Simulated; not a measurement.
`CC1C=N1` + `[O]=[V]([OH])([OH])[OH]` → `C[O][V](=[O])([OH])[OH]` + `C1=NC1`  (substitution at a C–C bond)

Computed with an electronic-structure code on PBE0-D4/def2-TZVP structures; ΔE is electronic, products minus reactants. CCSD(T)/CBS adds triple-zeta CCSD(T) − MP2 to the extrapolated MP2 energy (def2 sets, frozen cores). DFT in def2-TZVPP. For V outer-core shells are correlated without core-valence functions, which leaves a few kJ/mol of doubt a bond. Scalar relativity is left out up to krypton. One conformer a species, not always the lowest.

```
                  species  CAM-B3LYP-D4 energy (Eh)
                `CC1C=N1`                -171.97436
`[O]=[V]([OH])([OH])[OH]`               -1246.96262
`C[O][V](=[O])([OH])[OH]`               -1286.25215
                 `C1=NC1`                -132.66296
```

Task: Work out ΔE.

Result: ΔE = (-1286.25215) + (-132.66296) − (-171.97436) − (-1246.96262) = 0.02187 Eh = +57.4 kJ/mol. CCSD(T)/CBS gives +62.3 kJ/mol.

Largest T1 diagnostic among the species: 0.032, so the coupled-cluster value is less sure than usual.

Leaving LDA and LC-ωPBE aside and taking each functional with its dispersion term where it has one, the values, not all of them listed here, spread over 10.9 kJ/mol, from BLYP-D4 to r2SCAN0-D4. LDA lies +4.6 kJ/mol from PBE without D4. From PBE to PBE0 (25 % exact exchange), in def2-TZVPP and without D4, ΔE moves by +3.9 kJ/mol. At CCSD(T), def2-SVP lies −15.2 kJ/mol from the extrapolated value and def2-TZVPP −2.7 kJ/mol.

Wall-clock times of runs on species here (6 to 11 atoms): BLYP-D4/def2-TZVPP single point (4 runs), 0.9 to 3.3 s each on 2 to 4 threads, plus one NVIDIA H100 GPU for one of the runs; PBE0-D4/def2-TZVP vibrational analysis (4 runs), 30 to 99 s each on 2 to 4 threads, plus one NVIDIA H100 GPU for one of the runs. They ran on Arm Neoverse V1 or Arm Neoverse V2 (where recorded). Some hosts and some GPUs were shared, so the times are rough. The program was a development build.
